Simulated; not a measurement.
Calculated with an electronic-structure code (gas phase, PBE0-D4/def2-TZVP geometries, no zero-point term in ΔE). CBS: MP2 limit from def2 TZ/QZ plus the TZ coupled-cluster correction, frozen cores. Functionals use def2-TZVPP. B3LYP here is the variant with VWN-RPA as its local correlation; programs differ in this. Elements past krypton have def2 core potentials. For Sb outer-core shells are correlated without core-valence functions, which leaves a few kJ/mol of doubt a bond. Each species was taken in one conformer, which may not be the lowest.

`[SiH3][CH2][SbH2]` + `CBCF` → `CB[CH2][SbH2]` + `FC[SiH3]`  (redistribution)

```csv
level,ΔE (kJ/mol)
PBE0-D4,-8.8
B3LYP,-6.2
SCS-MP2/def2-TZVPP,-8.8
MP2/CBS(def2),-11.8
```

Q: What does CCSD(T)/CBS give? (An estimate is asked.)

A: the program gave: -10.0 kJ/mol. The listed levels differ from it by 1.2, 3.8, 1.2, -1.8 kJ/mol.

Largest T1 diagnostic among the species: 0.013.

From PBE to PBE0 (25 % exact exchange), in def2-TZVPP and without D4, ΔE moves by +3.5 kJ/mol. In def2-TZVPP, CCSD(T) changes the Hartree–Fock value by −14.7 kJ/mol (the triples alone add −3.0 kJ/mol) and MP2 changes it by −16.5 kJ/mol.

CCSD(T)/CBS has its own doubt, a few kJ/mol and more with outer-core shells, so smaller differences from it don't rank the levels.

Wall-clock times of runs on species here (8 to 12 atoms): PBE0-D4/def2-TZVPP single point (4 runs), 1.7 to 4.5 s each on 2 to 4 threads; PBE0-D4/def2-TZVP vibrational analysis (3 runs), 55 s to 3.2 min each on 2 threads. They ran on various Arm Neoverse and Intel Xeon processors. The hosts were shared, and the program was a development build.
